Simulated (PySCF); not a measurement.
Delta-SCF ions had no search for a lower state. Excitations are Tamm–Dancoff values on a coarser integration grid. The basis has no diffuse functions, so Rydberg states are missing or too high.

Species: C$_{9}$H$_{9}$N, SMILES `c1cccc2c1n(C)cc2` (charge 0, multiplicity 1).

Q: Give the vertical ionisation energy (Delta-SCF), HOMO–LUMO gap, S1–T1 gap (TDA), T1 excitation (TDA), adiabatic ionisation energy (no zero-point term), LUMO, S1 excitation (TDA) and hole reorganisation energy (four-point) at the level PySCF with ωB97X-D3(BJ)/def2-TZVP // PBE0-D3(BJ)/def2-SVP.

A: 
- vertical ionisation energy (Delta-SCF): 7.67 eV
- HOMO–LUMO gap: 9.50 eV
- S1–T1 gap (TDA): 1.53 eV
- T1 excitation (TDA): 3.60 eV
- adiabatic ionisation energy (no zero-point term): 7.47 eV
- LUMO: 1.58 eV
- S1 excitation (TDA): 5.13 eV
- hole reorganisation energy (four-point): 0.383 eV
